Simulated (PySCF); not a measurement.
The aim was a calculation of IIn, triplet, geometry from GFN2-xTB (such geometries of metal compounds can be far from the true shape) (the spin is typed, not shown lowest) (core potentials on I, In) with CAMB3LYP/def2-SVP in PySCF.

Here is a job for PySCF.
```python
from pyscf import gto, scf, dft

mol = gto.M(
    atom='''
In   -0.00000000   -0.00000000   -1.50442166
I     0.00000000    0.00000000    1.39088041
''',
    basis='def2-svp',
    ecp={'I': 'def2-svp', 'In': 'def2-svp'},
    spin=2,
    verbose=4,
)

mf = dft.UKS(mol)
mf.xc = 'camb3lyp'
mf.disp = 'd3-bj'
mf.kernel()
```

Output, abridged:

```
number of shells = 20
number of NR pGTOs = 122
number of NR cGTOs = 52
basis = def2-svp
ecp = {'I': 'def2-svp', 'In': 'def2-svp'}

******** <class 'pyscf.dft.uks.UKS'> ********
method = UKS
initial guess = minao
damping factor = 0
level_shift factor = 0
DIIS = <class 'pyscf.scf.diis.CDIIS'>
diis_start_cycle = 1
diis_space = 8
diis_damp = 0
SCF conv_tol = 1e-09
SCF conv_tol_grad = None
SCF max_cycles = 50
direct_scf = True
direct_scf_tol = 1e-13
number electrons alpha = 24  beta = 22
XC library pyscf.dft.libxc version 7.1.2
    S. Lehtola, C. Steigemann, M. J. T. Oliveira, and M. A. L. Marques,  SoftwareX 7, 1–5 (2018)
XC functionals = camb3lyp
    T. Yanai, D. P. Tew, and N. C. Handy,  Chem. Phys. Lett. 393, 51 (2004)
radial grids:
    Treutler-Ahlrichs [JCP 102, 346 (1995); DOI:10.1063/1.469408] (M4) radial grids

becke partition: Becke, JCP 88, 2547 (1988); DOI:10.1063/1.454033
pruning grids: <function nwchem_prune>
grids dens level: 3
symmetrized grids: False
atomic radii adjust function: <function treutler_atomic_radii_adjust>
small_rho_cutoff = 0
Set gradient conv threshold to 3.16228e-05
tot grids = 43832
Traceback (most recent call last):
  File "input.py", line 17, in <module>
  File "<string>", line 2, in kernel
  File "site-packages/pyscf/scf/hf.py", line 2099, in scf
  File "site-packages/pyscf/scf/hf.py", line 133, in kernel
  File "site-packages/pyscf/scf/hf.py", line 311, in energy_tot
  File "site-packages/pyscf/scf/dispersion.py", line 256, in check_disp
ValueError: Unknown dispersion version d3-bj.
```

Problem. What went wrong, and how is it mended?

Solution. The dispersion key is misspelt. The program stops before any SCF cycle: `ValueError: Unknown dispersion version d3-bj.`. Mend: drop it, as the mended run does, or spell it d3bj.
```diff
 mf.xc = 'camb3lyp'
-mf.disp = 'd3-bj'
 mf.kernel()
```
The mended run converges to -487.72502 Eh.
